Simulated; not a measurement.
Results of a calculation; reference values are marked as such.
Species: Am II. Configuration: [Rn] 5f7 7s1 (the NIST ground configuration).

Code: a radial shooting solver on a logarithmic mesh with Libxc functionals. Model: Dirac Kohn-Sham, PBE, spin-unpolarised, spherical densities, finite nucleus; open shells fill j = l - 1/2 first; Fermi nuclear charge, rms radius 5.9048 fm.

Energy parts (Ry):
part                        energy
total                  -60991.8688
kinetic                 75919.0141
electron-nucleus      -158515.2591
Hartree                 22620.4831
exchange-correlation    -1016.1070

Orbitals (lengths in bohr, moments of r in powers of bohr; <r^-3> diverges for s and p1/2; r(max) is where P^2 peaks):
orbital	occ.	eigenvalue (Ry)	<r>	r(max)	<r^4>	<r^-3>
1s1/2	2	-9193.408	0.01302	0.007664	1.653e-07	-
2s1/2	2	-1738.528	0.05380	0.04622	0.00002204	-
2p1/2	2	-1680.421	0.04333	0.03266	0.00001244	-
2p3/2	4	-1350.110	0.05398	0.04199	0.00002483	39730
3s1/2	2	-443.6172	0.1402	0.1307	0.0007824	-
3p1/2	2	-416.6566	0.1314	0.1206	0.0006580	-
3p3/2	4	-339.9102	0.1505	0.1391	0.001088	9995
3d3/2	4	-296.8913	0.1295	0.1067	0.0006824	1785
3d5/2	6	-281.6012	0.1351	0.1115	0.0007864	1347
4s1/2	2	-115.3566	0.3039	0.2903	0.01561	-
4p1/2	2	-102.9877	0.3015	0.2858	0.01574	-
4p3/2	4	-82.65588	0.3387	0.3212	0.02472	2685
4d3/2	4	-62.89738	0.3341	0.3084	0.02545	452.9
4d5/2	6	-59.19668	0.3451	0.3184	0.02877	332.3
4f5/2	6	-33.19091	0.3313	0.2688	0.02900	83.71
4f7/2	8	-32.20001	0.3367	0.2732	0.03076	78.00
5s1/2	2	-26.18160	0.6272	0.5981	0.2710	-
5p1/2	2	-21.24635	0.6497	0.6131	0.3203	-
5p3/2	4	-16.25356	0.7294	0.6855	0.5094	656.0
5d3/2	4	-8.99611	0.8097	0.7347	0.8381	92.70
5d5/2	6	-8.25334	0.8378	0.7581	0.9637	66.88
6s1/2	2	-4.15022	1.392	1.270	6.792	-
6p1/2	2	-2.72436	1.560	1.384	11.29	-
6p3/2	4	-1.95034	1.821	1.592	21.41	95.27
5f5/2	6	-0.66335	1.333	0.9506	12.81	7.580
7s1/2	1	-0.66140	3.736	3.267	366.4	-
5f7/2	1	-0.57916	1.390	0.9710	16.31	6.761

The highest occupied level is 5f7/2 at -7.880 eV. Summed over all electrons, <r^2> = 72.93 bohr^2, which gives a Langevin (diamagnetic) susceptibility term of -57.8 x 10^-6 cm^3/mol. The electron density at the nucleus is 7.882e+06 e/bohr^3. The density falls to 0.001 e/bohr^3 at r = 4.54 bohr.

The calculation behind this took 0.22 s of wall time on one thread (processor not recorded).
